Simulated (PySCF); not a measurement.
Exercise with solution: dipole moment from atomic charges

Al(F)2(OH)(SH2) (AlF₂H₃OS), SMILES S.[OH][Al]([F])[F] (of its parts, which are bonded in the computed structure), neutral, multiplicity 1. Atoms are numbered in the order given.

```xyz
8

Al     0.4993     0.3509    -0.2242
F      0.0670     1.7324     0.6096
F      1.9529    -0.3328     0.2147
O     -0.1006     0.1291    -1.8098
H      0.4109     0.2572    -2.6093
S     -1.2795    -1.0895     0.7392
H     -1.9331    -0.0121     1.2319
H     -1.8723    -1.0046    -0.4763
```

Coordinates come from a PBE0-D3(BJ)/def2-SVP optimisation. The structure was generated by enumeration; whether it is a known compound was not checked. Other conformers were not sampled.

Charges (e) from PySCF with PBE/def2-TZVP:

```tsv
atom	Mulliken	IAO
Al1	0.632	1.328
F2	-0.340	-0.579
F3	-0.332	-0.566
O4	-0.550	-0.845
H5	0.309	0.366
S6	-0.171	-0.011
H7	0.220	0.149
H8	0.232	0.158
```

The dipole moment of the full density is 3.63 D.

Question: What dipole moment does each set of point charges give, and which comes closer to that of the density?

Answer: 
μ = Σ q r, and 1 e Å = 4.8032 D.
Mulliken: Σ q r = (-0.814, -0.298, -0.197) e Å, |μ| = 4.27 D.
IAO: Σ q r = (-0.815, -0.512, -0.098) e Å, |μ| = 4.65 D.
Mulliken comes closer in size. Point charges leave out the atoms' own dipoles (lone pairs, polarised bonds); fits to the potential absorb them, partitions of the density don't.
